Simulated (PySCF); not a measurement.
Bonds: Cu1-S2, Cu1-S15, S2-C3, S2-C6, C3-C4, C4-C5, C5-C6. C3 carries H7, H8; C4 carries H9, H10; C5 carries H11, H12; C6 carries H13, H14; S15 carries H16.

Geometry: PBE0-D3(BJ)/def2-SVP; GIAO shifts from PySCF 2.14.0 with density-fitted response routines, gas phase, non-relativistic, averaged over equivalent atoms.

At B3LYP/pcSseg-1 (pcSseg-2 on Cu) (234 basis functions, 44 s wall time on 1 thread of an Arm Neoverse V2, shared host):
| atoms | δ (ppm) |
| --- | --- |
| S2 | -12.1 |
| S15 | -327.0 |
| C3/C6 | 42.8 |
| C4/C5 | 34.7 |
| H7/H8/H13/H14 | 3.05 |
| H9/H10/H11/H12 | 2.02 |
| H16 | -1.48 |

References, each an isolated molecule treated in the same way: CS2 for 33S (485.41 ppm); 13C (179.24 ppm) and 1H (31.38 ppm) against TMS.

Task: Predict the values at PBE0/pcSseg-1 (pcSseg-2 on Cu) on the same geometry.

Result: 
```json
{"atoms": "S2", "δ at PBE0/pcSseg-1 (pcSseg-2 on Cu)": "-33.4", "change": "-21.3"}
{"atoms": "S15", "δ at PBE0/pcSseg-1 (pcSseg-2 on Cu)": "-342.4", "change": "-15.4"}
{"atoms": "C3/C6", "δ at PBE0/pcSseg-1 (pcSseg-2 on Cu)": "41.2", "change": "-1.6"}
{"atoms": "C4/C5", "δ at PBE0/pcSseg-1 (pcSseg-2 on Cu)": "33.6", "change": "-1.1"}
{"atoms": "H7/H8/H13/H14", "δ at PBE0/pcSseg-1 (pcSseg-2 on Cu)": "3.05", "change": "+0.00"}
{"atoms": "H9/H10/H11/H12", "δ at PBE0/pcSseg-1 (pcSseg-2 on Cu)": "2.01", "change": "-0.01"}
{"atoms": "H16", "δ at PBE0/pcSseg-1 (pcSseg-2 on Cu)": "-1.27", "change": "+0.21"}
```

Shifts are taken against calculated references (same method and geometry level): 33S (σ = 495.66 ppm) against CS2; 13C (σ = 184.41 ppm), 1H (σ = 31.27 ppm) against TMS.

The largest change is at S2 (sulfur bonded to 2 C, Cu). Cost: 234 basis functions, 61 s wall time on 1 thread of an Arm Neoverse V2, shared host.
